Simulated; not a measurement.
`CO[CH](C)[AlH2]` + `CB(C)Cl` → `C[B](C)[AlH2]` + `COC(C)Cl` at 500 K and 1 bar (formal exchange of groups at the Al–C bond).

Program: an electronic-structure code. Geometries: PBE0-D4/def2-TZVP. ΔE: electronic, gas phase. CCSD(T)/CBS is the MP2 limit (def2-TZVPP, def2-QZVPP) plus CCSD(T) − MP2 in def2-TZVPP, frozen cores. Each species was taken in one conformer, which may not be the lowest.

```csv
species,CCSD(T)/CBS energy (Eh),H − E (kJ/mol),S (J/(mol·K))
`CO[CH](C)[AlH2]`,-436.71402,342.5,437.6
`CB(C)Cl`,-564.35192,245.2,374.9
`C[B](C)[AlH2]`,-347.69710,284.2,415.2
`COC(C)Cl`,-653.31493,304.4,389.4
```

H − E and S are ideal-gas, rigid-rotor, harmonic terms from PBE0-D4/def2-TZVP, for one conformer and one mirror image of each species. 1 Eh = 2625.50 kJ/mol, R = 8.31446 J/(mol·K).

By hand: ΔE, ΔH, ΔS and ΔG.

ΔE = (-347.69710) + (-653.31493) − (-436.71402) − (-564.35192) = 0.05391 Eh = 141.5 kJ/mol. Δ(H − E) = 284.2 + 304.4 − 342.5 − 245.2 = 0.9, so ΔH = 142.4 kJ/mol. ΔS = 415.2 + 389.4 − 437.6 − 374.9 = -7.9 J/(mol·K). ΔG = 142.4 − 500 × (-7.9)/1000 = 146.3 kJ/mol.

By hand: the equilibrium constant, and the temperature at which ΔG would vanish if ΔH and ΔS stayed fixed.

log₁₀ K = −ΔG/(RT ln 10) = -15.3. ΔH and −TΔS have one sign here, so there is no such temperature.

The number of gas molecules stays the same, so ΔS is small and ΔH decides. A doubt of 5 kJ/mol in ΔE shifts log₁₀ K by 0.5 here. Other conformers and mirror images would add mixing entropy, several J/(mol·K) or more a flexible species. Modes under 60 cm⁻¹, often nearly free rotors, make the harmonic entropy too high. These are equilibria of isolated gas molecules and say nothing of rates. Largest T1 diagnostic: 0.011 (customary marks: 0.02 for closed shells, 0.045 for open ones).

ΔS is within the doubt of such terms, so its sign, and with it that verdict, could turn.

Wall times of runs on species here (10 to 14 atoms): PBE0-D4/def2-TZVPP single point (4 runs), 1.9 to 4.4 s each; MP2/def2-QZVPP single point (4 runs), 13 to 41 s each; PBE0-D4/def2-TZVP relaxation (4 runs), 28 to 58 s each; PBE0-D4/def2-TZVP vibrational analysis (4 runs), 86 s to 3.7 min each; CCSD(T)/def2-TZVPP single point (4 runs), 53 s to 9.5 min each. They ran on 2 to 4 threads of Arm Neoverse V1 or Intel Xeon Platinum 8581C. The hosts were shared with other jobs. The program was a development build.
